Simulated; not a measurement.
Consider the substitution at a C–C bond: `CC1=CB1` + `CC[TeH]` → `CC[Te]C` + `B1C=C1`.

Computed with an electronic-structure code on PBE0-D4/def2-TZVP structures; ΔE is electronic, products minus reactants. CCSD(T)/CBS adds triple-zeta CCSD(T) − MP2 to the extrapolated MP2 energy (def2 sets, frozen cores). This one scheme is used for every species. Functionals use def2-TZVPP. B3LYP here is the variant with VWN-RPA as its local correlation; programs differ in this. HSE06 is defined as in plane-wave codes. def2 core potentials past Kr. For Te outer-core shells are correlated without core-valence functions, which leaves a few kJ/mol of doubt a bond. Each species was taken in one conformer, which may not be the lowest.

```json
{"level": "LDA (SPW92)", "ΔE (kcal/mol)": "7.0", "difference from CCSD(T)/CBS": "5.0"}
{"level": "PBE-D4", "ΔE (kcal/mol)": "4.4", "difference from CCSD(T)/CBS": "2.4"}
{"level": "revPBE-D4", "ΔE (kcal/mol)": "4.0", "difference from CCSD(T)/CBS": "2.0"}
{"level": "BLYP-D4", "ΔE (kcal/mol)": "3.5", "difference from CCSD(T)/CBS": "1.5"}
{"level": "r2SCAN-D4", "ΔE (kcal/mol)": "4.3", "difference from CCSD(T)/CBS": "2.3"}
{"level": "PBE0-D4", "ΔE (kcal/mol)": "4.7", "difference from CCSD(T)/CBS": "2.7"}
{"level": "B3LYP-D4", "ΔE (kcal/mol)": "4.0", "difference from CCSD(T)/CBS": "2.0"}
{"level": "r2SCAN0-D4", "ΔE (kcal/mol)": "4.6", "difference from CCSD(T)/CBS": "2.6"}
{"level": "HSE06-D4", "ΔE (kcal/mol)": "4.7", "difference from CCSD(T)/CBS": "2.7"}
{"level": "B3LYP", "ΔE (kcal/mol)": "4.5", "difference from CCSD(T)/CBS": "2.5"}
{"level": "HSE06", "ΔE (kcal/mol)": "5.0", "difference from CCSD(T)/CBS": "3.0"}
{"level": "BHLYP", "ΔE (kcal/mol)": "4.9", "difference from CCSD(T)/CBS": "2.9"}
{"level": "CAM-B3LYP", "ΔE (kcal/mol)": "5.0", "difference from CCSD(T)/CBS": "3.0"}
{"level": "RPA@PBE/def2-TZVPP", "ΔE (kcal/mol)": "2.6", "difference from CCSD(T)/CBS": "0.6"}
{"level": "MP2/def2-SVP", "ΔE (kcal/mol)": "6.9", "difference from CCSD(T)/CBS": "4.9"}
{"level": "MP2/def2-QZVPP", "ΔE (kcal/mol)": "1.7", "difference from CCSD(T)/CBS": "-0.3"}
{"level": "CCSD(T)/CBS", "ΔE (kcal/mol)": "2.0", "difference from CCSD(T)/CBS": "0"}
```

Largest T1 diagnostic among the species: 0.010.

At CCSD(T), def2-SVP lies +5.4 kcal/mol from the extrapolated value and def2-TZVPP +1.1 kcal/mol. Leaving LDA and LC-ωPBE aside and taking each functional with its dispersion term where it has one, the values, not all of them listed here, spread over 1.5 kcal/mol, from BLYP-D4 to B97M-V. LDA lies +2.2 kcal/mol from PBE without D4.

CCSD(T)/CBS has its own doubt, a few kJ/mol and more with outer-core shells, so smaller differences from it don't rank the levels.

Wall-clock times of runs on species here (6 to 12 atoms): LC-wPBE/def2-TZVPP single point (2 runs), 0.9 to 2.3 s each on 2 threads; PBE-D4/def2-TZVPP single point (4 runs), 0.9 to 2.9 s each on 2 to 4 threads; B3LYP-D4/def2-TZVPP single point (4 runs), 1.2 to 4.8 s each on 2 to 4 threads; r2SCAN-D4/def2-TZVPP single point (4 runs), 1.6 to 6 s each on 2 to 4 threads; MP2/def2-QZVPP single point (3 runs), 17 to 21 s each on 2 to 4 threads; CCSD(T)/def2-QZVPP single point, 4.5 min on 2 threads. They ran on Arm Neoverse V1 or Arm Neoverse V2 (where recorded). Some hosts were shared, so the times are rough. The program was a development build.
